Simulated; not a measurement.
Consider the cleavage of the Si–Si bond: `C[SiH2][SiH](F)F` + `[SiH3][TeH]` → `C[SiH2][Te][SiH3]` + `F[SiH2]F`.

Program: an electronic-structure code. Geometries: PBE0-D4/def2-TZVP. ΔE: electronic, gas phase. CBS: MP2 limit from def2 TZ/QZ plus the TZ coupled-cluster correction, frozen cores. This one scheme is used for every species. Functionals use def2-TZVPP. def2 core potentials past Kr. For Te outer-core shells are correlated without core-valence functions, which leaves a few kJ/mol of doubt a bond. Each species was taken in one conformer, which may not be the lowest.

`C[SiH2][SiH](F)F`:

```xyz
11

C     0.443    0.615   -1.557
Si    0.552    0.638    0.313
Si   -0.806   -1.028    1.245
F    -2.315   -0.808    0.772
F    -0.360   -2.454    0.680
H    -0.584    0.787   -1.884
H     1.076    1.392   -1.989
H     0.769   -0.351   -1.949
H     0.105    1.947    0.866
H     1.946    0.398    0.778
H    -0.826   -1.135    2.724
```

`[SiH3][TeH]`:

Z-matrix (Å, degrees):
```
Si
Te 1 2.494
H 1 1.484 2 111.4
H 1 1.484 2 111.4 3 122.4
H 1 1.484 2 104.9 3 -118.8
H 2 1.658 1 91.7 3 -60.9
```

`C[SiH2][Te][SiH3]`:

Cartesian coordinates in Å:
```
C -0.653 0.055 -1.811
Si 0.467 1.109 -0.754
Te -0.436 1.428 1.557
Si 0.133 -0.918 2.163
H -0.778 -0.937 -1.373
H -1.639 0.515 -1.900
H -0.230 -0.061 -2.813
H 0.602 2.478 -1.316
H 1.817 0.493 -0.649
H 1.599 -1.142 2.088
H -0.340 -1.138 3.552
H -0.542 -1.884 1.256
```

`F[SiH2]F`:

```xyz
5

F    -0.250    0.661   -1.384
Si    0.025    0.024    0.041
F    -0.561   -1.449    0.041
H     1.483   -0.052    0.247
H    -0.697    0.815    1.055
```

| level | ΔE (kcal/mol) | difference from CCSD(T)/CBS |
| --- | --- | --- |
| r2SCAN-D4 | -17.9 | 2.2 |
| B97M-V | -15.5 | 4.6 |
| CAM-B3LYP-D4 | -17.2 | 2.9 |
| ωB97M-V | -19.0 | 1.1 |
| PBE-QIDH | -19.8 | 0.3 |
| PBE0 | -16.6 | 3.5 |
| RPA@PBE/def2-TZVPP | -18.1 | 2.0 |
| MP2/def2-SVP | -20.8 | -0.7 |
| CCSD(T)/def2-SVP | -17.9 | 2.2 |
| MP2/def2-QZVPP | -23.7 | -3.6 |
| CCSD(T)/CBS | -20.1 | 0 |

Largest T1 diagnostic among the species: 0.012.

From BLYP to BHLYP (50 % exact exchange), in def2-TZVPP and without D4, ΔE moves by −3.0 kcal/mol. Leaving LDA and LC-ωPBE aside and taking each functional with its dispersion term where it has one, the values spread over 4.3 kcal/mol, from PBE-QIDH to B97M-V. The D4 term adds −1.6 kcal/mol with B3LYP and −0.9 kcal/mol with PBE0; it sums over pairs of atoms, weighted by their polarisabilities, and B3LYP, whose exchange is more repulsive, gets the larger term.

B3LYP here is the variant with VWN-RPA as its local correlation; programs differ in this.

CCSD(T)/CBS has its own doubt, a few kJ/mol and more with outer-core shells, so smaller differences from it don't rank the levels.

Wall times of runs on species here (5 to 12 atoms): LC-wPBE/def2-TZVPP single point, 0.55 s on 4 threads; CCSD(T)/def2-SVP single point (4 runs), 0.3 to 6.5 s each on 2 to 4 threads; r2SCAN-D4/def2-TZVPP single point (4 runs), 1.1 to 5.5 s each on 2 to 4 threads; wB97M-V/def2-TZVPP single point (4 runs), 2 to 14 s each on 2 to 4 threads; PBE0-D4/def2-TZVP relaxation (4 runs), 2.6 to 82 s each on 2 to 4 threads; PBE0-D4/def2-TZVP vibrational analysis (4 runs), 4.1 s to 2.9 min each on 2 to 4 threads. They ran on AMD EPYC 9R45 or Arm Neoverse V2 (where recorded). Some hosts were shared, so the times are rough. The program was a development build.
